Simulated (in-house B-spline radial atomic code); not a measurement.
Whole-atom quantities along the 61-electron series, configuration [Kr] 4d10 4f14 5s1. Computed with a B-spline radial code for spherical atoms: non-relativistic Hartree-Fock, average of the configuration, point nuclei.

For ions that NIST doesn't list, the configuration is carried over from the isoelectronic series.

This level leaves out relativity, spin-orbit splitting included, which matters for heavy ions.

| ion | Z | E/Z² (Eh) | Σ<r²> (bohr²) | n(0)/Z³ (bohr⁻³) | Lamb diamagnetic shielding (ppm) | repulsion over attraction |
| --- | --- | --- | --- | --- | --- | --- |
| Bh46+ | 107 | -3.1073 | 3.409 | 0.72506 | 13302.8 | 0.11271 |
| Hs47+ | 108 | -3.1146 | 3.3175 | 0.72528 | 13445.7 | 0.11185 |
| Mt48+ | 109 | -3.1218 | 3.2297 | 0.72549 | 13588.6 | 0.111 |
| Ds49+ | 110 | -3.1289 | 3.1454 | 0.7257 | 13731.5 | 0.11017 |
| Rg50+ | 111 | -3.1359 | 3.0645 | 0.7259 | 13874.4 | 0.10934 |
| Cn51+ | 112 | -3.1428 | 2.9867 | 0.7261 | 14017.3 | 0.10852 |
| Fl53+ | 114 | -3.1563 | 2.84 | 0.7265 | 14303.1 | 0.10692 |
| Mc54+ | 115 | -3.1628 | 2.7707 | 0.72669 | 14445.9 | 0.10614 |
| Lv55+ | 116 | -3.1693 | 2.704 | 0.72688 | 14588.8 | 0.10537 |
| Ts56+ | 117 | -3.1757 | 2.6398 | 0.72707 | 14731.7 | 0.10461 |
| Og57+ | 118 | -3.182 | 2.5778 | 0.72726 | 14874.5 | 0.10385 |

(1) With what power of Z does the column «Σ<r²> (bohr²)» change over this range?

Results:

(1) A fit of the logarithm of its size against log Z from Z = 107 to 118 has slope -2.85. Unscreened non-relativistic hydrogenic orbitals would give -2.

Timing: 11 timed runs behind this needed 0.06 to 0.21 s of wall time each (median 0.1 s), on one thread (processor not recorded).
